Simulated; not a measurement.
Am+, configuration [Hg] 5f7 6p5.5 7s1 7p0.5 (fractional occupations, a model configuration). Method: Dirac Kohn-Sham, LDA (Slater exchange, Perdew-Wang correlation), spin-unpolarised, spherical densities, finite nucleus; open shells fill j = l - 1/2 first; Fermi nuclear charge, rms radius 5.9048 fm; computed with a radial shooting solver on a logarithmic mesh with Libxc functionals.

Normalised radial functions P(r) = r R(r) (large component), r in bohr:

```
   r/bohr * 6p3/2, o 7p1/2, + 7p3/2 (the largest magnitude, 0.811, reaches the edge; | marks zero, & curves that meet)
0.0007345                             &
  0.00102                             &
 0.001416                             &
 0.001965                             &
 0.002706                             &
 0.003756                             &
 0.005215                             +&
 0.007239                             +&
  0.01005                             |&*
  0.01395                             |+o*
  0.01937                             |+o *
  0.02688                             | &  *
  0.03732                             |o+  *
  0.05139                             o+*
  0.07134                          *o+|
  0.09904                      *   o+ |
   0.1375                        *  +o|
   0.1908                             |+ o*
   0.2649                             |  &      *
   0.3678                            o|+*
   0.5105                *       o+   |
   0.7087                  *      +  o|
    0.976                             |  +  o  *
    1.355                             |       &                  *
    1.881                             o   +                      *
    2.611                 o     +     |              *
    3.625           o +               |    *
    5.032            + o              |*
    6.985                   + o       *
    9.696                          +o *
    13.46                            +&
```

6p3/2: eigenvalue -28.781 eV, 4 radial nodes at r = 0.0599, 0.168, 0.383, 0.863 bohr, <r> = 1.81 bohr, 90 % of the charge inside 2.62 bohr. 7p1/2: eigenvalue -6.728 eV, 5 radial nodes at r = 0.0495, 0.147, 0.339, 0.749, 1.87 bohr, <r> = 4.38 bohr, 90 % of the charge inside 6.34 bohr. 7p3/2 (empty): eigenvalue -5.607 eV, 5 radial nodes at r = 0.0598, 0.167, 0.381, 0.845, 2.18 bohr, <r> = 4.98 bohr, 90 % of the charge inside 7.16 bohr.

Time and hardware: the run behind this took 0.21 s on one thread (processor not recorded).
